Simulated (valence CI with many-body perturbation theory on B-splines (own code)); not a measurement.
**Bk⁹⁰⁺: electric-dipole lines**

Method: configuration interaction combined with many-body perturbation theory (CI+MBPT): five valence electrons over a frozen Dirac-Fock core [He], a basis of 9 s, 9 p, 8 d, 6 f, 3 g, 1 h functions for each j, with the one-electron correlation potential Σ1 (screened to all orders), the two-electron term Σ2, the three-electron term Σ3, Breit, model QED; selected single and double excitations, second order for the rest (own B-spline code, finite nucleus).

The last digits are not significant, and no measured levels were compared; by estimate large intervals hold to a few tenths of a per cent, small ones and those within an open d or f shell to about a per cent. Among the levels kept, up to 1500 cm⁻¹ of a level comes from second order outside the variational space, and about a tenth of that is noise between levels of different J, which matters for small intervals.

Lines 201 to 250 of 277 in falling wavelength, among levels below 183660 × 10³ cm⁻¹, chosen from the strongest by gf and those to the six lowest levels. Wavelengths and rates use the calculated energies. Electric multipoles are in the length gauge, E1 and E2 with the static RPA response of the core. Weak lines are less certain than strong ones. Lines between different terms over intervals too small for the method are left out, as are lines whose strength nearly cancels. The highest levels of a list are the least certain.

Levels are named by their leading jj configuration (3d3/2^4 stands for four electrons in 3d with j = 3/2), which in mixed levels can hold well under half, so a name can repeat and another be missing. Letters in brackets count levels of one name in rising energy.

```tsv
λ vac (nm)	Upper	Lower	A (s⁻¹)	S (a.u.)
0.07393	(2s^2 2p1/2 2p3/2 3d3/2) J=3/2 [b]	(2s^2 2p1/2 2p3/2^2) J=5/2	6.84e+14	5.46e-04
0.07388	(2s^2 2p1/2 2p3/2 3d3/2) J=5/2 [b]	(2s^2 2p1/2 2p3/2^2) J=3/2	2.16e+14	2.58e-04
0.07385	(2s^2 2p1/2 2p3/2 3d3/2) J=3/2 [b]	(2s^2 2p1/2 2p3/2^2) J=3/2	3.42e+13	2.72e-05
0.07378	(2s^2 2p1/2 2p3/2 3d3/2) J=1/2 [b]	(2s^2 2p1/2 2p3/2^2) J=3/2	3.56e+14	1.41e-04
0.07370	(2s 2p1/2^2 2p3/2 3d3/2) J=5/2 [b]	(2s 2p1/2^2 2p3/2^2) J=5/2	1.39e+14	1.64e-04
0.07369	(2s 2p1/2^2 2p3/2 3d3/2) J=3/2 [b]	(2s 2p1/2^2 2p3/2^2) J=5/2	1.19e+14	9.39e-05
0.07337	(2s 2p1/2^2 2p3/2 3d5/2) J=5/2	(2s 2p1/2^2 2p3/2^2) J=3/2	5.84e+14	6.83e-04
0.07329	(2s 2p1/2^2 2p3/2 3d5/2) J=3/2	(2s 2p1/2^2 2p3/2^2) J=3/2	1.71e+15	1.33e-03
0.07328	(2s 2p1/2^2 2p3/2 3d5/2) J=3/2	(2s 2p1/2^2 2p3/2^2) J=1/2	1.57e+15	1.22e-03
0.07317	(2s^2 2p1/2^2 4f5/2) J=5/2	(2s 2p1/2^2 2p3/2^2) J=5/2	5.51e+12	6.39e-06
0.07295	(2s^2 2p1/2 2p3/2 3d5/2) J=3/2 [a]	(2s^2 2p1/2 2p3/2^2) J=1/2	1.43e+13	1.10e-05
0.07291	(2s^2 2p1/2^2 4f7/2) J=7/2	(2s 2p1/2^2 2p3/2^2) J=5/2	7.60e+13	1.16e-04
0.07288	(2s 2p1/2^2 2p3/2 3p3/2) J=3/2 [a]	(2s^2 2p1/2 2p3/2^2) J=1/2	1.85e+14	1.42e-04
0.07276	(2s 2p1/2^2 2p3/2 3p3/2) J=1/2 [a]	(2s^2 2p1/2 2p3/2^2) J=1/2	8.04e+13	3.06e-05
0.07273	(2s^2 2p1/2 2p3/2 3d5/2) J=3/2 [b]	(2s^2 2p1/2 2p3/2^2) J=1/2	4.36e+15	3.31e-03
0.07271	(2s^2 2p1/2 2p3/2 3d5/2) J=1/2	(2s^2 2p1/2 2p3/2^2) J=1/2	4.49e+15	1.70e-03
0.07269	(2s^2 2p1/2 2p3/2 3d5/2) J=7/2 [a]	(2s^2 2p1/2 2p3/2^2) J=5/2	6.82e+12	1.03e-05
0.07268	(2s 2p1/2^2 2p3/2 3d5/2) J=5/2	(2s 2p1/2^2 2p3/2^2) J=5/2	3.43e+15	3.90e-03
0.07266	(2s 2p1/2^2 2p3/2 3d5/2) J=7/2	(2s 2p1/2^2 2p3/2^2) J=5/2	6.05e+15	9.16e-03
0.07266	(2s^2 2p1/2^2 3d5/2) J=5/2	(2s^2 2p1/2^2 2p3/2) J=3/2	4.55e+15	5.16e-03
0.07260	(2s 2p1/2^2 2p3/2 3d5/2) J=3/2	(2s 2p1/2^2 2p3/2^2) J=5/2	6.24e+14	4.71e-04
0.07258	(2s^2 2p1/2 2p3/2 3d5/2) J=3/2 [a]	(2s^2 2p1/2 2p3/2^2) J=5/2	1.75e+14	1.32e-04
0.07256	(2s 2p1/2^2 2p3/2 3p3/2) J=7/2	(2s^2 2p1/2 2p3/2^2) J=5/2	2.54e+14	3.84e-04
0.07254	(2s^2 2p1/2 2p3/2 3d5/2) J=5/2 [a]	(2s^2 2p1/2 2p3/2^2) J=5/2	1.70e+15	1.92e-03
0.07251	(2s 2p1/2^2 2p3/2 3p3/2) J=3/2 [a]	(2s^2 2p1/2 2p3/2^2) J=5/2	5.02e+13	3.78e-05
0.07250	(2s^2 2p1/2 2p3/2 3d5/2) J=3/2 [a]	(2s^2 2p1/2 2p3/2^2) J=3/2	1.75e+15	1.32e-03
0.07249	(2s^2 2p1/2 2p3/2 3d5/2) J=5/2 [b]	(2s^2 2p1/2 2p3/2^2) J=5/2	1.39e+15	1.57e-03
0.07246	(2s^2 2p1/2 2p3/2 3d5/2) J=5/2 [a]	(2s^2 2p1/2 2p3/2^2) J=3/2	2.26e+15	2.55e-03
0.07243	(2s 2p1/2^2 2p3/2 3p3/2) J=3/2 [a]	(2s^2 2p1/2 2p3/2^2) J=3/2	1.25e+15	9.35e-04
0.07243	(2s^2 2p1/2 2p3/2 3d5/2) J=7/2 [b]	(2s^2 2p1/2 2p3/2^2) J=5/2	7.13e+15	1.07e-02
0.07241	(2s^2 2p1/2 2p3/2 3d5/2) J=5/2 [b]	(2s^2 2p1/2 2p3/2^2) J=3/2	3.29e+15	3.69e-03
0.07240	(2s 2p1/2^2 2p3/2 3p3/2) J=5/2 [a]	(2s^2 2p1/2 2p3/2^2) J=5/2	4.78e+14	5.37e-04
0.07236	(2s^2 2p1/2 2p3/2 3d5/2) J=3/2 [b]	(2s^2 2p1/2 2p3/2^2) J=5/2	5.04e+14	3.77e-04
0.07232	(2s 2p1/2^2 2p3/2 3p3/2) J=5/2 [a]	(2s^2 2p1/2 2p3/2^2) J=3/2	1.60e+15	1.79e-03
0.07231	(2s 2p1/2^2 2p3/2 3p3/2) J=1/2 [a]	(2s^2 2p1/2 2p3/2^2) J=3/2	5.11e+12	1.91e-06
0.07228	(2s^2 2p1/2 2p3/2 3d5/2) J=3/2 [b]	(2s^2 2p1/2 2p3/2^2) J=3/2	8.17e+12	6.09e-06
0.07227	(2s^2 2p1/2 2p3/2 3d5/2) J=1/2	(2s^2 2p1/2 2p3/2^2) J=3/2	4.23e+14	1.58e-04
0.07225	(2s 2p1/2^2 2p3/2 3p3/2) J=3/2 [b]	(2s^2 2p1/2 2p3/2^2) J=1/2	5.71e+12	4.25e-06
0.07222	(2s 2p1/2^2 2p3/2 3p3/2) J=1/2 [b]	(2s^2 2p1/2 2p3/2^2) J=1/2	8.08e+13	3.01e-05
0.07205	(2s^2 2p1/2^2 4d3/2) J=3/2	(2s^2 2p1/2 2p3/2^2) J=1/2	1.18e+13	8.69e-06
0.07200	(2s 2p1/2^2 2p3/2 3p3/2) J=5/2 [b]	(2s^2 2p1/2 2p3/2^2) J=5/2	1.64e+13	1.81e-05
0.07192	(2s 2p1/2^2 2p3/2 3p3/2) J=5/2 [b]	(2s^2 2p1/2 2p3/2^2) J=3/2	5.42e+13	5.97e-05
0.07189	(2s 2p1/2^2 2p3/2 3p3/2) J=3/2 [b]	(2s^2 2p1/2 2p3/2^2) J=5/2	5.06e+12	3.71e-06
0.07181	(2s 2p1/2^2 2p3/2 3p3/2) J=3/2 [b]	(2s^2 2p1/2 2p3/2^2) J=3/2	1.62e+13	1.19e-05
0.07178	(2s 2p1/2^2 2p3/2 3p3/2) J=1/2 [b]	(2s^2 2p1/2 2p3/2^2) J=3/2	8.22e+12	3.00e-06
0.07169	(2s^2 2p1/2^2 4d3/2) J=3/2	(2s^2 2p1/2 2p3/2^2) J=5/2	1.05e+12	7.67e-07
0.07161	(2s^2 2p1/2^2 4d3/2) J=3/2	(2s^2 2p1/2 2p3/2^2) J=3/2	2.28e+11	1.65e-07
0.07107	(2s^2 2p1/2^2 4d5/2) J=5/2	(2s^2 2p1/2 2p3/2^2) J=5/2	5.57e+11	5.92e-07
0.07099	(2s^2 2p1/2^2 4d5/2) J=5/2	(2s^2 2p1/2 2p3/2^2) J=3/2	3.66e+12	3.87e-06
0.06179	(2s^2 2p1/2 2p3/2 3s) J=3/2 [a]	(2s^2 2p1/2^2 2p3/2) J=3/2	7.85e+13	3.66e-05
```

The calculation behind this took 2.8 min of wall time on one thread of Arm Neoverse V1. The host was shared with other jobs.
